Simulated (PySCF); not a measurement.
Species: In(OMe2)F3, C2H6F3InO.
Bonds: In1–O2, In1–F11, In1–F12, In1–F13, O2–C3, O2–C4. Hydrogens: H5, H6, H7 on C3; H8, H9, H10 on C4.

Method: PBE0-D3(BJ)/def2-SVP geometry optimisation, gas phase, def2 core potentials past Kr in PySCF; density fitting, grid level 1; the optimiser is geomeTRIC in internal coordinates, started from a GFN2-xTB structure with every atom displaced at random (about 0.03 Å).

At the end of the run (lengths in Å): C4–H10 1.097, In1–F12 1.950, In1–F11 1.958, O2–C4 1.418, In1–O2 2.225, C4–H9 1.102, O2–C3 1.418, O2–In1–F12 105.2°, In1–O2–C3 121.7°, O2–In1–F11 91.5°, F11–In1–F13 124.4°, F11–In1–O2–C3 -152°, H5–C3–O2–In1 7°, H8–C4–O2–In1 114°.

Question: These geometries were met on the way; a selection of coordinates is given. Order them by energy above the end point, lowest first.
A. C4–H10 1.100, In1–F12 1.965, In1–F11 1.945, O2–C4 1.426, In1–O2 2.245, C4–H9 1.102, O2–C3 1.424, O2–In1–F12 88.9°, In1–O2–C3 112.3°, O2–In1–F11 98.4°, F11–In1–F13 127.4°, F11–In1–O2–C3 180°, H5–C3–O2–In1 51°, H8–C4–O2–In1 68°
B. C4–H10 1.100, In1–F12 1.954, In1–F11 1.956, O2–C4 1.420, In1–O2 2.219, C4–H9 1.102, O2–C3 1.419, O2–In1–F12 105.5°, In1–O2–C3 120.4°, O2–In1–F11 92.4°, F11–In1–F13 124.3°, F11–In1–O2–C3 -163°, H5–C3–O2–In1 21°, H8–C4–O2–In1 109°
C. C4–H10 0.976, In1–F12 2.060, In1–F11 1.875, O2–C4 1.496, In1–O2 2.282, C4–H9 1.157, O2–C3 1.453, O2–In1–F12 86.9°, In1–O2–C3 111.8°, O2–In1–F11 99.1°, F11–In1–F13 129.9°, F11–In1–O2–C3 179°, H5–C3–O2–In1 52°, H8–C4–O2–In1 73°
D. C4–H10 1.100, In1–F12 1.959, In1–F11 1.954, O2–C4 1.424, In1–O2 2.231, C4–H9 1.101, O2–C3 1.421, O2–In1–F12 95.2°, In1–O2–C3 116.2°, O2–In1–F11 94.5°, F11–In1–F13 124.3°, F11–In1–O2–C3 -177°, H5–C3–O2–In1 41°, H8–C4–O2–In1 79°
E. C4–H10 1.093, In1–F12 1.933, In1–F11 1.973, O2–C4 1.435, In1–O2 2.231, C4–H9 1.096, O2–C3 1.435, O2–In1–F12 87.0°, In1–O2–C3 112.0°, O2–In1–F11 99.3°, F11–In1–F13 129.1°, F11–In1–O2–C3 178°, H5–C3–O2–In1 52°, H8–C4–O2–In1 69°

Answer: B (0.007 eV), D (0.025 eV), A (0.050 eV), E (0.098 eV), C (0.803 eV).

```csv
step,E above end (eV),"rms distance from the end, all atoms (Å)",largest force (eV/Å),rms shift of all bonds from the end (Å)
17,0.007,0.107,0.118,0.002
9,0.025,0.349,0.095,0.004
3,0.050,0.481,0.242,0.009
1,0.098,0.502,0.839,0.011
0,0.803,0.492,8.861,0.064
```

Rows stand in the order of the answer.

Time and hardware: the PBE0-D3(BJ)/def2-SVP geometry optimisation behind this (13 atoms in its input) needed 4.3 min of wall time on one thread of Arm Neoverse V2, with a peak memory of 0.6 GiB. The host was shared, so the time is rough.
